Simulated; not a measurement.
`OBO[SiH2][SiH3]`. Charge 0, multiplicity 1.

Z-matrix (Å, degrees):
```
Si
Si 1 2.346
O 1 1.658 2 112.7
H 1 1.487 2 110.3 3 -120.3
H 1 1.487 2 110.3 3 120.3
H 2 1.487 1 111.2 3 60.9
H 2 1.489 1 107.8 3 180.0
H 2 1.487 1 111.2 3 -60.9
B 3 1.361 1 131.9 2 -0.1
O 9 1.352 3 120.5 1 -179.9
H 9 1.200 3 121.8 1 0.1
H 10 0.963 9 112.3 3 0.0
```

**Question.** List the harmonic frequencies (cm⁻¹, unscaled) at PBE0-D4/def2-TZVP. (Best estimate.)

**Answer.** Computed: 64, 83, 98, 142, 214, 351, 391, 441, 519, 609, 639, 747, 779, 825, 896, 919, 936, 936, 955, 1039, 1137, 1240, 1440, 2209, 2217, 2219, 2225, 2233, 2606, 3853.

**Question.** Is this a minimum?

**Answer.** Yes, all 30 modes are real.

**Question.** Give the ideal-gas thermochemistry at 298.15 K and 1 bar (rigid rotor, harmonic oscillator; point group Cs, symmetry number 1).

**Answer.** Zero-point energy 197.2 kJ/mol; H(298) − E = 221.6 kJ/mol; entropy 377.1 J/(mol·K), of which translation 167.0, rotation 116.6, vibration 93.4; G(298) − E = 109.2 kJ/mol. Modes under 100 cm⁻¹ are hindered rotations or soft bends, so the harmonic entropy is rough.

**Question.** And at 400, 500, 600, 800 and 1000 K?

**Answer.** 
```tsv
T (K)	H − E (kJ/mol)	S (J/mol/K)	G − E (kJ/mol)
400	235.9	418.2	68.6
500	252.3	454.6	25.0
600	270.4	487.7	-22.2
800	310.8	545.6	-125.7
1000	355.2	595.0	-239.8
```

Wall times of runs on this molecule (12 atoms): PBE0-D4/def2-TZVP relaxation, 45 s; PBE0-D4/def2-TZVP vibrational analysis, 2.8 min. They ran on 4 threads of Intel Xeon Platinum 8559C. The hosts were shared, so the times are rough. The program was a development build.
